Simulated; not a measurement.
Reaction (formal exchange of groups at a Te–Si bond): `C=N[SiH2][TeH]` + `FC#CF` → `FC#C[TeH]` + `C=N[SiH2]F`

Computed with an electronic-structure code on PBE0-D4/def2-TZVP structures; ΔE is electronic, products minus reactants. CBS: MP2 limit from def2 TZ/QZ plus the TZ coupled-cluster correction, frozen cores. This one scheme is used for every species. Elements past krypton have def2 core potentials. For Te outer-core shells are correlated without core-valence functions, which leaves a few kJ/mol of doubt a bond. One conformer a species, not always the lowest.

```
          level  ΔE (kJ/mol)
CCSD/def2-TZVPP       -220.5
  HF/def2-QZVPP       -229.4
```

Q: What does CCSD(T)/CBS give? (Best estimate.)

A: Computed: -216.8 kJ/mol. The listed levels differ from it by -3.7, -12.6 kJ/mol.

Largest T1 diagnostic among the species: 0.013.

From PBE to PBE0 (25 % exact exchange), in def2-TZVPP and without D4, ΔE moves by −5.7 kJ/mol. The D4 term adds +6.0 kJ/mol with B3LYP and +3.4 kJ/mol with PBE0; it sums over pairs of atoms, weighted by their polarisabilities, and B3LYP, whose exchange is more repulsive, gets the larger term.

B3LYP here is the variant with VWN-RPA as its local correlation; programs differ in this.

CCSD(T)/CBS has its own doubt, a few kJ/mol and more with outer-core shells, so smaller differences from it don't rank the levels.

Wall times of runs on species here (4 to 9 atoms): PBE0-D4/def2-TZVPP single point (4 runs), 1.5 to 4.4 s each on 2 to 4 threads; PBE0-D4/def2-TZVP vibrational analysis (3 runs), 19 to 81 s each on 2 threads. They ran on various Arm Neoverse and Intel Xeon processors (where recorded). Some hosts were shared with other jobs. The program was a development build.
